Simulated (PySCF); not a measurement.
Gas-phase reaction: 3 Si(OH)₃OCH₃ + C₃H₄ (propyne) ⇌ 2 Si(OH)₄ + H₂SiO + 3 CH₃CHO (ethanal)

Computed with PySCF and rigid-rotor harmonic-oscillator thermochemistry at 1 bar. † marks an energy on the PBE0/def2-TZVP geometry and frequencies; other levels use their own. MP2 freezes the core. All species are closed-shell singlets. B3LYP is the form with VWN-RPA correlation. No R ln 2 is added for the mirror-image form of Si(OH)₃OCH₃. Si(OH)₃OCH₃, H₂SiO: computed as isolated molecules; such fragments, hydroxides, amides, oligomers or adducts are transient or little studied in the gas. MP2 isn't extrapolated to the basis-set limit; its ΔH°(298 K) is 371.1 kJ in def2-SVP and 449.4 kJ in def2-TZVPP. The harmonic model lacks anharmonicity and excited electronic states, which grow with temperature; levels with a mode under 35 cm⁻¹ are left out. Internal rotation in Si(OH)₃OCH₃, Si(OH)₄, CH₃CHO (ethanal) is treated as a harmonic vibration of one conformer, which makes the entropy rough.

ΔH° and ΔS° at 298 K: B3LYP/def2-TZVP† 378 kJ, 299 J/K; BLYP/def2-TZVP† 317 kJ, 299 J/K; MP2/def2-TZVPP† 449 kJ, 299 J/K; PBE/def2-SVP 320 kJ, 296 J/K.

**Question.** With the heat capacities included, give log10 K (1 bar) at 500, 600, 1000, 1200, 1600 K from B3LYP/def2-TZVP†, BLYP/def2-TZVP†, MP2/def2-TZVPP†, PBE/def2-SVP.

**Answer.** 
```csv
T (K),B3LYP/def2-TZVP†,BLYP/def2-TZVP†,MP2/def2-TZVPP†,PBE/def2-SVP
500,-24.0,-17.6,-31.5,-18.1
600,-17.6,-12.2,-23.8,-12.7
1000,-4.8,-1.6,-8.5,-1.9
1200,-1.7,1.0,-4.8,0.7
1600,2.1,4.1,-0.2,3.9
```
